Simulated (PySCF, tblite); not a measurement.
Compound: C8H14Si.
Structure used (GFN2-xTB), in Å, numbered top down from 1:
```
atom  x, y, z in Å
C1    -1.7580    2.6278   -0.7214
C2    -1.2369    1.5616   -0.1188
C3    -1.6037    0.2076   -0.4535
C4    -1.1095   -0.9143    0.0895
C5    -1.5812   -2.2602   -0.3690
C6    -0.0547   -0.9499    1.1421
Si7    1.7029   -1.0095    0.3771
C8     1.9911    0.5269   -0.6682
C9     3.0764    1.2836   -0.6181
H10   -1.4685    3.6310   -0.4599
H11   -2.4937    2.5305   -1.5036
H12   -0.4951    1.7020    0.6557
H13   -2.3614    0.1182   -1.2230
H14   -2.1061   -2.7708    0.4395
H15   -2.2546   -2.1786   -1.2185
H16   -0.7311   -2.8806   -0.6510
H17   -0.1309   -0.0858    1.8007
H18   -0.1912   -1.8379    1.7601
H19    2.6795   -1.0923    1.4694
H20    1.8161   -2.2037   -0.4740
H21    1.2074    0.8028   -1.3647
H22    3.8905    1.0630    0.0541
H23    3.2081    2.1556   -1.2415
```

Computed, not measured: PBE0/pcSseg-1 in PySCF (dipole) on a GFN2-xTB geometry, gas phase.

Take the most abundant isotopes and a rigid rotor. The values belong to one conformer with, in the numbering `[CH2:1]=[CH:2]/[CH:3]=[C:4](/[CH3:5])[CH2:6][SiH2:7][CH:8]=[CH2:9]`, C1–C2–C3–C4 179°, C3–C4–C6–Si7 -90°, C4–C6–Si7–C8 61°, C6–Si7–C8–C9 133°.

Give the principal moments of inertia and the rotational constants in MHz.

Ia = 361.65, Ib = 476.30, Ic = 754.27 u·Å²; 505379 MHz·u·Å²/I gives A = 1397, B = 1061, C = 670.0 MHz.

What kind of rotor is it?

An asymmetric top; Ray's κ = 0.075.

Is it planar, by Δ = Ic − Ia − Ib?

Not planar: Δ = Ic − Ia − Ib = -83.68 u·Å². For a rigid frame Δ = −2 Σ m c², so Σ m c² = 41.84 u·Å² lies off the ab plane: 16.12 from hydrogen and 25.72 from heavier atoms. The atom farthest from that plane is 1.83 Å away.

Give the other two planar moments, Paa and Pbb, and the rms extents of the mass along the axes.

Paa = Σ m a² = (Ib + Ic − Ia)/2 = 434.46 and Pbb = Σ m b² = (Ia + Ic − Ib)/2 = 319.82 u·Å². With the mass M = 138.09 u, the rms extents √(P/M) along a, b and c are 1.77, 1.52, 0.55 Å.

Which types of transition are allowed, and where do some lines up to J = 3 fall?

The dipole components are |μa| = 0.20 D, |μb| = 0.31 D, |μc| = 0.09 D. The squared components, which scale the intensities, stand as 0.40 : 1.00 : 0.09 (a : b : c). Some lines, for components of 0.1 D or more:

```csv
type,branch,"J(Ka,Kc)",MHz,lower level (cm⁻¹)
a,Q,"1(1,0) ← 1(1,1)",391,0.069
a,Q,"2(1,1) ← 2(1,2)",1173,0.171
b,Q,"2(2,0) ← 2(1,1)",1206,0.211
b,Q,"2(1,1) ← 2(0,2)",1316,0.167
b,Q,"3(2,1) ← 3(1,2)",1385,0.397
b,Q,"3(3,0) ← 3(2,1)",2048,0.444
b,Q,"2(2,1) ← 2(1,2)",2182,0.171
b,Q,"3(1,2) ← 3(0,3)",2316,0.320
b,Q,"3(3,1) ← 3(2,2)",2763,0.417
b,R,"2(0,2) ← 1(1,1)",2928,0.069
a,R,"2(1,2) ← 1(1,1)",3071,0.069
a,R,"2(0,2) ← 1(0,1)",3265,0.058
b,R,"2(1,2) ← 1(0,1)",3407,0.058
a,R,"2(1,1) ← 1(1,0)",3853,0.082
b,R,"3(0,3) ← 2(1,2)",4461,0.171
b,R,"3(1,2) ← 2(2,1)",4595,0.244
a,R,"3(0,3) ← 2(0,2)",4604,0.167
b,R,"2(2,1) ← 1(1,0)",4862,0.082
a,R,"3(2,2) ← 2(2,1)",5193,0.244
a,R,"3(2,1) ← 2(2,0)",5783,0.251
b,R,"3(2,2) ← 2(1,1)",6202,0.211
b,R,"3(3,0) ← 2(2,1)",8029,0.244
b,R,"3(2,1) ← 2(1,2)",8162,0.171
```

Its GFN2-xTB frequencies are all real (lowest 26 cm⁻¹). These are rigid-rotor constants of the computed structure; measured ground-state constants (B0) also hold zero-point vibration. A rigid rotor knows nothing of internal rotation, which can split or shift real lines.

Wall-clock with 23 atoms in the input: PBE0/pcSseg-1 NMR shielding in PySCF, 45 s, on one thread of Intel Xeon 6975P-C. The hosts were shared with other jobs.
